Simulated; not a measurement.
Spin polarisation of the 5f4 shell in neutral neptunium. Start: [Rn] 5f(up 2, down 2) 6d(up 0.5, down 0.5) 7s2; electrons of 5f are moved from spin down to spin up, other shells keep equal spins. Calculated with a radial shooting solver on a logarithmic mesh with Libxc functionals: scalar-relativistic Kohn-Sham, r2SCAN, spin-polarised, spherical densities, finite nucleus; meta-GGA in the generalised Kohn-Sham scheme; Fermi nuclear charge, rms radius of each element as measured or else 0.836 A^(1/3) + 0.57 fm.

moment (Bohr magnetons) = 0: E - E(0) (eV) 0.000; e(5f up) (eV) -4.095; e(5f down) (eV) -4.095; 6d down minus up (eV) 0.000
moment (Bohr magnetons) = 1: E - E(0) (eV) -0.183; e(5f up) (eV) -4.443; e(5f down) (eV) -3.713; 6d down minus up (eV) 0.183
moment (Bohr magnetons) = 2: E - E(0) (eV) -0.731; e(5f up) (eV) -4.757; e(5f down) (eV) -3.295; 6d down minus up (eV) 0.368
moment (Bohr magnetons) = 3: E - E(0) (eV) -1.646; e(5f up) (eV) -5.036; e(5f down) (eV) -2.839; 6d down minus up (eV) 0.559
moment (Bohr magnetons) = 4: E - E(0) (eV) -2.930; e(5f up) (eV) -5.279; e(5f down) (eV) -2.341; 6d down minus up (eV) 0.758

At moment 4 the spin-polarisation energy is -2.930 eV and the 5f exchange splitting 2.937 eV, that is 0.734 eV per Bohr magneton; E = -I m^2/4 would give I = 0.733 eV.

Timing: 5 timed runs behind this took 0.4 to 0.43 s of wall time each (median 0.4 s), on one thread (processor not recorded).
